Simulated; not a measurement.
# A rate constant, worked out

An elementary step of BH₄SBr, closed shell (BH₂Br ([BH2][Br]) + H₂S → BH₃S ([BH2][SH]) + HBr; B–Br, H–S broken or loosened, B–S, Br–H formed or tightened). The start structure is the complex of the reactants, bound by 0.45 eV, and the electronic barrier above it is 0.891 eV by CCSD(T) at an estimated basis limit (MP2 extrapolated from triple and quadruple zeta, plus CCSD(T) − MP2 in triple zeta). Basis: def2-TZVPP and def2-QZVPP; cores frozen in the correlated methods. Filled d shells of the heavier atoms are correlated. The def2 sets are not built for correlating such inner shells, so the correlated values are less sure here. Extrapolation: Hartree–Fock as exp(−7.88 √X), correlation as X^−2.97. Harmonic wavenumbers at PBE0-D4/def2-TZVP, in cm⁻¹:

Start: 174, 225, 406, 479, 555, 679, 795, 967, 1036, 1140, 1210, 2542, 2615, 2683, 2693.

Saddle: 599i, 256, 337, 362, 595, 680, 714, 839, 908, 951, 1146, 1196, 2619, 2706, 2737.

Q: Work out the transition-state-theory rate constant at 700 K from these numbers alone (harmonic vibrations; rotation, path degeneracy and anharmonicity left out), and the Wigner tunnelling factor. Use 1 cm⁻¹ = 1.2398 × 10⁻⁴ eV and k_B = 8.617 × 10⁻⁵ eV/K.

A: Zero-point energies, half the sums: start 18199/2 cm⁻¹ = 1.1282 eV; saddle, real modes only, 16046/2 cm⁻¹ = 0.9947 eV.
Barrier with zero-point energy: 0.891 + 0.9947 − 1.1282 = 0.7575 eV.
k_BT = 0.06032 eV, so the barrier is 12.56 k_BT.
Vibrational partition functions from the zero-point level, ln q = −Σ ln(1 − exp(−hν/k_BT)): start 4.599, saddle 3.845.
k = (k_BT/h) exp(ln q‡ − ln q) exp(−E0/k_BT), with log₁₀(k_BT/h in s⁻¹) = 13.16: log₁₀ k = 13.16 + (-0.754 − 12.56)/2.3026 = 7.38, so k ≈ 2 × 10^(7) s⁻¹.
Wigner factor: 1 + (hν‡/k_BT)²/24 = 1 + (1.23)²/24 = 1.06. A change of 1 kcal/mol (0.043 eV) in the barrier would change k by a factor of 2.1 at this temperature.

No T1 diagnostic of these runs exceeds 0.011.

Labels in which every atom is bracketed show which atoms are joined, not bond orders.

For scale, one of the runs: CCSD(T)/def2-TZVPP, 177 basis functions (an equivalent command: `dft run in.yaml --threads 2`). Hardware: 2 CPU threads, shared host. Wall time 31 s; peak host memory 1.7 GiB.
